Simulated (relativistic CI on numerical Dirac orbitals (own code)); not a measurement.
Calculated levels, Sg XCIX

Calculated at this level of theory: Dirac-Coulomb-Breit CI, KLI orbitals optimised for each configuration, QED by a radiative potential, unscaled Slater integrals (own radial code, finite nucleus).

CI space (outside the closed core 1s2): 2s²2p⁴, 2s2p⁵, 2p⁶, 2s²2p³3s, 2s²2p³3p, 2s²2p³3d, 2p⁵3s, 2p⁵3p, 2s2p⁴3s, 2p⁵3d, 2s2p⁴3p, 2s²2p³4s, 2s²2p³4p, 2s2p⁴3d, 2s²2p³4d, 2s²2p²3s², 2s²2p³4f, 2s²2p²3s3p, 2s²2p³5s, 2s²2p²3s3d, 2s²2p³5p, 2s²2p²3p², 2s²2p³5d, 2s²2p³5f, 2s²2p³5g, 2s²2p²3p3d, 2s2p³3s², 2s²2p²3d², 2s2p⁴4s, 2s2p⁴4p, 2s2p³3s3p, 2s2p⁴4d, 2s2p⁴4f, 2s2p³3s3d, 2s2p³3p², 2s2p³3p3d. Levels of other configurations are missing.

```
No.    Configuration  Term  J  E (10³ cm⁻¹)    %  Landé g
 41       2p³(2P°)4p    ³P  1        207704   33    1.412
 42       2p³(2P°)3p    ³P  0        207760   66         
 43  2s2p⁴(3P)<4P>3s    ⁵P  3        209378   68    1.480
 44  2s2p⁴(3P)<4P>3s    ³P  2        209845   57    1.312
 45  2s2p⁴(1S)<2S>3s    ³S  1        210936   66    1.921
 46  2s2p⁴(3P)<2P>3s    ¹P  1        211057   37    0.929
 47  2s2p⁴(3P)<2P>3s    ³P  2        211208   59    1.315
 48  2s2p⁴(3P)<4P>3p   ³D°  3        211212   41    1.258
 49  2s2p⁴(3P)<4P>3p   ⁵P°  2        211261   28    1.515
 50  2s2p⁴(1S)<2S>3s    ¹S  0        211550   66         
 51  2s2p⁴(1S)<2S>3p   ³P°  1        212714   50    1.254
 52  2s2p⁴(3P)<2P>3p   ³D°  2        212754   31    1.003
 53  2s2p⁴(3P)<2P>3p   ³P°  1        212754   33    1.262
 54  2s2p⁴(1S)<2S>3p   ³P°  0        212763   77         
 55       2p³(2P°)4p    ³D  3        215549   52    1.288
 56       2p³(4S°)4p    ³P  1        215563   34    1.290
 57       2p³(2P°)4p    ³P  2        215696   46    1.286
 58       2p³(2D°)4p    ³P  0        215841   67         
 59       2p³(2P°)4d   ³D°  2        216110   33    1.016
 60       2p³(2P°)4d   ³F°  3        216137   27    1.025
 61       2p³(2P°)4d   ³D°  1        216164   37    1.026
 62       2p³(2P°)4d   ³P°  0        216208   66         
 63       2p³(2P°)4d   ³F°  4        217794   52    1.212
 64       2p³(4S°)4d   ³D°  2        217848   34    1.194
 65       2p³(2P°)4d   ³D°  3        217907   49    1.201
 66       2p³(2P°)4d   ¹P°  1        217986   31    1.120
 67       2p³(2P°)4f    ³F  3        218069   33    0.961
 68       2p³(2P°)4f    ³G  4        218094   27    0.999
 69       2p³(2P°)4f    ³F  2        218098   44    0.873
 70       2p³(2P°)4f    ³D  1        218144   61    0.525
 71       2p³(2P°)4f    ³F  4        218846   50    1.151
 72       2p³(2P°)4f    ³G  5        218855   53    1.166
 73       2p³(4S°)4f    ³F  3        218858   33    1.128
 74       2p³(2P°)4f    ¹D  2        218909   30    1.062
 75       2p³(4S°)3p    ⁵P  3        225201   55    1.342
 76       2p³(4S°)3p    ³P  0        225215  100         
 77       2p³(4S°)3p    ³P  2        225229   40    1.393
 78       2p³(2D°)3p    ³F  4        225309  100    1.184
 79       2p³(2D°)3p    ¹P  1        225317   56    0.887
 80       2p³(2D°)3p    ³D  3        225329   72    1.176
 81       2p³(2D°)3p    ³P  1        225942   80    1.440
 82       2p³(2D°)3p    ¹D  2        226003   52    1.090
 83       2p³(2P°)3p    ³D  2        226349   43    1.107
 84       2p³(2P°)3p    ³P  1        226360   53    1.484
 85       2p³(2D°)3d   ³F°  2        226830   41    1.010
```

Energies count from the lowest computed level; ° marks odd parity. Percentages are summed over parent terms; the parents shown are those of the largest component, closed shells are left out there, and <> holds an intermediate term.

The mean weight of the leading LS term, summed over parents, in these 45 levels is 50 %, and that of the leading jj configuration (from the same eigenvectors) 100 %, so jj coupling describes them better and the LS labels are nominal.

At this charge energies of transitions that change n are usually good to better than 1 %, and those within a shell (Δn = 0) to a few per cent.

LS names give the leading component of a level, which can be under half, so a name can repeat, a term be missing and a line seem to break the LS rules.

The calculation behind this took 5 s (wall time) on one thread (processor not recorded).
